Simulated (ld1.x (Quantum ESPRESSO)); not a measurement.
# strontium (Sr): excitation energies, all-electron against TM

ld1.x (Quantum ESPRESSO) 7.5 input, shortened:

```
&input
   title='Sr', zed=38., rel=1, dft='PBESOL', iswitch=3,
   config='[Kr] 4d0 5s0.5 5p0'
 /
 &inputp
   pseudotype=2, tm=.true., lloc=-1, rcloc=2.00,
   nlcc=.true., new_core_ps=.true., rcore=1.00
 /
3
4S  1  0   2.00   0.00  1.60  1.60  0.0
4P  2  1   6.00   0.00  1.75  1.75  0.0
4D  3  2   0.00   0.00  3.05  3.05  0.0
 &test
   configts(1)='4s2 4p6 4d0 5s0.5 5p0'
 /
```

Occupied shells without a wave of their own: 5s. They enter only through the test configuration that unscreens the potential, and ld1.x also counts them in the model core charge.

Energies are relative to the spin-unpolarised reference configuration 4s2 4p6 4d0 5s0.5 5p0; without spin polarisation the order of configurations can differ from experiment.

ld1.x takes every shell without a wave as core, so the model core holds the 5s electrons as well and exchange and correlation see them twice. This cancels in the reference configuration, but the file is broken for other ones, and its errors say nothing about a proper core correction.

| valence configuration | charge | ΔE all-electron (eV) | error AE − PS (meV) |
| --- | --- | --- | --- |
| 4s2 4p6 4d0 5s2 5p0 | 0 | -10.696 | -312 |
| 4s2 4p6 4d0 5s1 5p0 | +1 | -4.801 | -67 |
| 4s2 4p6 4d0 5s0 5p0 | +2 | 6.094 | +22 |
| 4s2 4p6 4d0 5s0 5p1 | +1 | -1.877 | -52 |
| 4s2 4p6 4d1 5s1 5p0 | 0 | -8.364 | -184 |
| 4s2 4p5 4d0 5s2 5p0 | +1 | 17.603 | -349 |
| 4s2 4p6 4d0 5s1 5p1 | 0 | -8.382 | -270 |

Levels in the configuration 4s2 4p6 4d1 5s1 5p0:

```tsv
level	all-electron (eV)	pseudo (eV)
4s	-39.888	-39.856
4p	-21.907	-21.866
4d	-0.905	-0.755
5s	-3.294	-3.034
```

Cost: the run behind this took 1.4 s of wall time on one thread (processor not recorded).
